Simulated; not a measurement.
Breaking the P1–N2 bond in PN (multiplicity 1 held). Energies count from the point at 1.483 Å.


Restricted levels (R-, RO-) in cc, def2 and unpolarised 6-31G sets keep to the state of the molecule at rest. U- levels take the lowest unrestricted solution at each point, which mixes spins at long bonds. Full CI gives the lowest state of the spin. Curves can end on different states.

Frozen-core correlation.

The values were computed with an electronic-structure code (Gaussian basis) for Hartree–Fock, density functionals and correlated methods. Each number belongs to the level named beside it.

The comparison value is 80.62 kcal/mol (FCI/6-31G). Full CI is exact for the correlated electrons in its own basis alone.

### Question
Order these levels by the size of their error in the energy at R = 5.931 Å, against full CI in the same basis, smallest first: U-SCS-MP2/6-31G, R-HF/6-31G, R-CCSD/6-31G, U-HF/6-31G, U-MP2/6-31G. Give each level's value less the comparison value.

### Answer
U-MP2/6-31G (-30.17 kcal/mol), U-SCS-MP2/6-31G (-31.27 kcal/mol), R-CCSD/6-31G (-90.80 kcal/mol), U-HF/6-31G (-92.10 kcal/mol), R-HF/6-31G (379.00 kcal/mol)

The R-CCSD curve has turned over by this distance and lies below its own value at 1.483 Å, which is a failure of restricted coupled cluster on the broken bond and not the bond's true energy.

Doubts at one or more of the structures used: a spin-contaminated determinant (U-SCS-MP2/6-31G, U-HF/6-31G, U-MP2/6-31G); a restricted determinant that unrestricted orbitals would lower (R-HF/6-31G, R-CCSD/6-31G); other coupled-cluster roots lie near (R-CCSD/6-31G); T1 above 0.05 (R-CCSD/6-31G).

The program is a quantum-chemistry and plane-wave code.
